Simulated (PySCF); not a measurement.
Al(F)2(OH)(HOMe) (CH₅AlF₂O₂), SMILES OC.[F][Al]([OH])[F] (of its parts, which are bonded in the computed structure), neutral, multiplicity 1.

Coordinates come from a TPSSh-D3(BJ)/def2-SVP optimisation. The structure was generated by enumeration; whether it is a known compound was not checked. Other conformers were not sampled.

Method: TDA-PBE/def2-SVPD in PySCF 2.14.0.

Vertical excitations. Isolated molecule, no solvent.

Question: Give excitation energies, oscillator strengths and character. (An estimate is asked for; the answer gives what the named calculation found.)

Answer: 
```tsv
state	energy (eV)	λ (nm)	f	main pairs
S1	6.11	203	0.021	HOMO→LUMO 99 %
S2	6.73	184	0.047	HOMO−1→LUMO 99 %
S3	7.21	172	0.010	HOMO→LUMO+1 94 %
S4	7.27	171	0.011	HOMO−2→LUMO 95 %
S5	7.40	168	0.011	HOMO→LUMO+2 80 %, HOMO−3→LUMO 18 %
S6	7.41	167	0.009	HOMO−3→LUMO 78 %, HOMO→LUMO+2 17 %
S7	7.59	163	0.021	HOMO−4→LUMO 96 %
S8	7.75	160	0.014	HOMO−5→LUMO 95 %
S9	7.87	158	0.014	HOMO−6→LUMO 45 %, HOMO−1→LUMO+1 38 %, HOMO−1→LUMO+2 15 %
S10	7.89	157	0.048	HOMO−6→LUMO 53 %, HOMO−1→LUMO+1 33 %, HOMO−1→LUMO+2 9 %
T1	5.94	209	0	HOMO→LUMO 99 %
T2	6.53	190	0	HOMO−1→LUMO 99 %
T3	7.05	176	0	HOMO→LUMO+1 96 %
T4	7.16	173	0	HOMO−2→LUMO 95 %
```
Triplets are in the Tamm–Dancoff approximation.
